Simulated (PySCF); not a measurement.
## Computed properties of Ga2(mu-F)2(Cl)4 (Cl4F2Ga2), SMILES [F][Ga]([Cl])[Cl].[F][Ga]([Cl])[Cl] (of the two monomers; the molecule is their bridged dimer), neutral, multiplicity 1

Ga2(mu-F)2(Cl)4 (Cl4F2Ga2), SMILES [F][Ga]([Cl])[Cl].[F][Ga]([Cl])[Cl] (of the two monomers; the molecule is their bridged dimer), neutral, multiplicity 1. Coordinates come from a TPSSh-D3(BJ)/def2-SVP optimisation. The isomer is the one that the SMILES or the coordinates give; other isomers of the formula were not compared. Other conformers were not sampled. All values are computed for the isolated molecule unless a solvent is named; none is compared with measurement here.

**Structure.** The optimised structure has D2h symmetry. All 18 harmonic modes at TPSSh-D3(BJ)/def2-SVP (PySCF) are real, so it is a minimum.

**Vibrations.** The strongest infrared lines (harmonic, unscaled, degenerate partners summed) lie at 480 cm⁻¹ (324 km/mol, F 78 %, Ga 21 %), 489 cm⁻¹ (161 km/mol, Cl 53 %, Ga 47 %), 448 cm⁻¹ (64 km/mol, F 75 %, Ga 24 %). The softest mode is at 28 cm⁻¹ and the zero-point energy is 6.9 kcal/mol.

**Electronic structure.** PBE0/def2-SVP (PySCF) places the frontier levels at -9.57 and -2.08 eV, a gap of 7.49 eV, and gives a dipole moment of 0.00 D and a mean polarisability of 76.7 bohr³.

**Excitations.** TDA-CAM-B3LYP/def2-SVPD (PySCF) has S1 at 6.46 eV (192 nm, f = 0.000, dark); the most intense of the 6 singlets computed lies at 6.78 eV (f = 0.13). T1 (TDA) is at 6.01 eV, 0.45 eV under S1. No vertical singlet excitation falls in the visible range (under 3.1 eV).

**NMR.** GIAO shifts at HF/pcSseg-1 (PySCF) (non-relativistic, atoms alike by connectivity averaged): ¹⁹F at -133.1 ppm against CFCl3. Without spin–orbit terms, shifts of atoms bonded to Cl or Br come out too high.
